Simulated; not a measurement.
Program: an electronic-structure code. Geometries: PBE0-D4/def2-TZVP. ΔE: electronic, gas phase. CBS: MP2 limit from def2 TZ/QZ plus the TZ coupled-cluster correction, frozen cores. Functionals use def2-TZVPP. Each species was taken in one conformer, which may not be the lowest.

Reaction (redistribution): `C[SiH](S)CF` + `B[SiH2]N[SiH3]` → `C[SiH](S)N[SiH3]` + `B[SiH2]CF`

```tsv
level	ΔE (kJ/mol)
ωB97M-V	-10.4
HF/CBS(def2)	-7.0
```

Q: What does CCSD(T)/CBS give? (Best estimate.)

A: The calculation gave: -10.4 kJ/mol. The listed levels differ from it by 0.0, 3.4 kJ/mol.

Largest T1 diagnostic among the species: 0.012.

The D4 term adds −3.5 kJ/mol with B3LYP and −2.1 kJ/mol with PBE0; it sums over pairs of atoms, weighted by their polarisabilities, and B3LYP, whose exchange is more repulsive, gets the larger term. In def2-TZVPP, CCSD(T) changes the Hartree–Fock value by −3.4 kJ/mol (the triples alone add −0.6 kJ/mol) and MP2 changes it by −3.6 kJ/mol.

B3LYP here is the variant with VWN-RPA as its local correlation; programs differ in this.

CCSD(T)/CBS has its own doubt, a few kJ/mol and more with outer-core shells, so smaller differences from it don't rank the levels.

Wall times of runs on species here: PBE0-D4/def2-TZVP vibrational analysis (3 runs), 1.9 to 3.5 min each. They ran on 2 to 4 threads of Arm Neoverse V2 (where recorded). Some shared hosts; development build.
